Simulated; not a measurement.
Compare A (`[SiH3]C([SiH3])(Cl)Cl`) with its isomer B (`C[SiH2][SiH](Cl)Cl`).

Isolated molecules relaxed with PBE0-D4/def2-TZVP; ΔE leaves out vibrations. CCSD(T)/CBS adds triple-zeta CCSD(T) − MP2 to the extrapolated MP2 energy (def2 sets, frozen cores). DFT in def2-TZVPP. B3LYP here is the variant with VWN-RPA as its local correlation; programs differ in this. Each species was taken in one conformer, which may not be the lowest.

Q: Which is lower in electronic energy at CCSD(T)/CBS, and by how much? (Estimate.)

A: Computed: B, by 343.8 kJ/mol.

Q: Give E(B) − E(A) in kJ/mol with B2PLYP, B3LYP-D4, CCSD(T)/def2-TZVPP, HF/def2-TZVPP, r2SCAN-D4, CCSD/def2-TZVPP, B3LYP. (Best estimate.)

A: the program gave: B2PLYP -347.6, B3LYP-D4 -344.0, CCSD(T)/def2-TZVPP -339.7, HF/def2-TZVPP -365.2, r2SCAN-D4 -355.5, CCSD/def2-TZVPP -345.9, B3LYP -351.4. None reverses the order clearly.

Largest T1 diagnostic: 0.011.

From PBE to PBE0 (25 % exact exchange), in def2-TZVPP and without D4, E(B) − E(A) moves by −10.2 kJ/mol. In def2-TZVPP, CCSD(T) changes the Hartree–Fock value by +25.5 kJ/mol (the triples alone add +6.3 kJ/mol) and MP2 changes it by +22.6 kJ/mol.

Wall-clock times of runs on species here (11 atoms): PBE0-D4/def2-TZVPP single point (2 runs), 2.7 to 5.5 s each; CCSD(T)/def2-TZVPP single point (2 runs), 51 s to 4 min each. They ran on 4 threads of Arm Neoverse V1 (where recorded). Some hosts were shared with other jobs. The program was a development build.
